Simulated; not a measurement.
Reactions of `N[SiH3]`.

Computed with an electronic-structure code on PBE0-D4/def2-TZVP structures; ΔE is electronic, products minus reactants. CBS: MP2 limit from def2 TZ/QZ plus the TZ coupled-cluster correction, frozen cores. This one scheme is used for every species. Double bonds are as drawn, so ΔE can hold a change between cis and trans. DFT in def2-TZVPP. For As outer-core shells are correlated without core-valence functions, which leaves a few kJ/mol of doubt a bond. Scalar relativity is left out up to krypton. One conformer a species, not always the lowest.

| reaction | ωB97M-V (eV) | PBE0-D4 (eV) | CCSD(T)/CBS(def2) (eV) |
| --- | --- | --- | --- |
| `N[SiH3]` + `NC1O[SiH2]1` → `N[SiH2]C1O[SiH2]1` + NH₃ | -0.53 | -0.50 | -0.58 |
| `N[SiH3]` + `NBC(N)S` → `NBC(N)[SiH3]` + `NS` | 1.05 | 1.03 | 1.11 |
| `N[SiH3]` + `OB(S)Cl` → `[SiH3]OB(S)Cl` + NH₃ | -0.40 | -0.38 | -0.45 |
| `N[SiH3]` + `C1[SiH2][AsH]1` → `[SiH3][As]1C[SiH2]1` + NH₃ | 0.04 | -0.08 | -0.01 |
| `N[SiH3]` + `B/C=C/CF` → `FC/C=C/[SiH3]` + `BN` | -0.81 | -0.83 | -0.79 |

Largest T1 diagnostic: 0.014, for `NC1O[SiH2]1`.

Wall times of runs on species here (4 to 14 atoms): PBE0-D4/def2-TZVPP single point (14 runs), 0.46 to 4 s each; PBE0-D4/def2-TZVP vibrational analysis (12 runs), 7.5 s to 10 min each. They ran on 2 to 4 threads of various AMD EPYC and Arm Neoverse processors (where recorded). Some hosts were shared, and the program was a development build.
